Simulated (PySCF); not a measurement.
C₃H₆FNSi, SMILES NC(F)=C=C[SiH3].

Geometry: PBE0-D3(BJ)/def2-SVP. The structure was generated by enumeration; whether it is a known compound was not checked. Other conformers were not sampled.

Two levels are set side by side: TDDFT-PBE/def2-SVPD (PySCF) and TDDFT-CAM-B3LYP/def2-SVPD (PySCF). Vertical, same geometry. The lowest singlet is HOMO→LUMO 100 % with PBE and HOMO→LUMO 97 % with the other functional; states are paired by order. Differences are taken from unrounded values.

| quantity | TDDFT-CAM-B3LYP |
|---|---|
| lowest singlet excitation (eV) | 3.83 |
| lowest triplet excitation (TDA) (eV) | 3.40 |
| first bright state (f over 0.05) (eV) | 6.39 |
| its oscillator strength | 0.17 |

### Question
What does TDDFT-PBE give, and how far is it from TDDFT-CAM-B3LYP? (Estimate from the structure and the level; the computed values follow.)

### Answer

```csv
quantity,TDDFT-PBE,TDDFT-PBE minus TDDFT-CAM-B3LYP
lowest singlet excitation (eV),3.45,-0.38
lowest triplet excitation (TDA) (eV),3.00,-0.40
first bright state (f over 0.05) (eV),5.39,-0.99
its oscillator strength,0.11,-0.05
```

A lower first singlet is the usual sign of a functional without exact exchange. Differences between two approximate levels are no errors against the true value.

Rough cost on one machine, each run with all the roots and properties that it gave: TDDFT-CAM-B3LYP against TDDFT-PBE about 7 times.
